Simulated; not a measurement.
Results of a calculation; reference values are marked as such.
Species: the berkelium ion Bk72+. Configuration: [Ar] 3d7. Code: a radial shooting solver on a logarithmic mesh with Libxc functionals. Model: Dirac Kohn-Sham, LB94 model potential, spin-unpolarised, spherical densities, finite nucleus; open shells fill j = l - 1/2 first; Fermi nuclear charge, rms radius 5.82 fm (estimated from 0.836 A^(1/3) + 0.57 fm).

Normalised radial functions P(r) = r R(r) (large component), r in bohr:

r           2p3/2   3d5/2
0.0007122  0.0141  0.0000
0.0009887  0.0256  0.0001
0.001362   0.0458  0.0002
0.00189    0.0824  0.0005
0.002603   0.1450  0.0012
0.003613   0.2551  0.0031
0.004976   0.4350  0.0075
0.006908   0.7330  0.0183
0.009513   1.1789  0.0429
0.01321    1.8293  0.0996
0.01819    2.6348  0.2172
0.02525    3.5021  0.4563
0.03477    4.1042  0.8725
0.04826    4.0864  1.5258
0.06646    3.2567  2.2900
0.09226    1.8895  2.8664
0.1271     0.7354  2.7810
0.1764     0.1569  1.9070
0.2429     0.0160  0.8292
0.3372     0.0005  0.1819
0.4643     0.0000  0.0169

2p3/2: eigenvalue -24680 eV, 0 radial nodes, <r> = 0.0523 bohr, 90 % of the charge inside 0.0850 bohr. 3d5/2: eigenvalue -9022.9 eV, 0 radial nodes, <r> = 0.125 bohr, 90 % of the charge inside 0.191 bohr.

The run behind this took 0.09 s of wall time on one thread (processor not recorded).
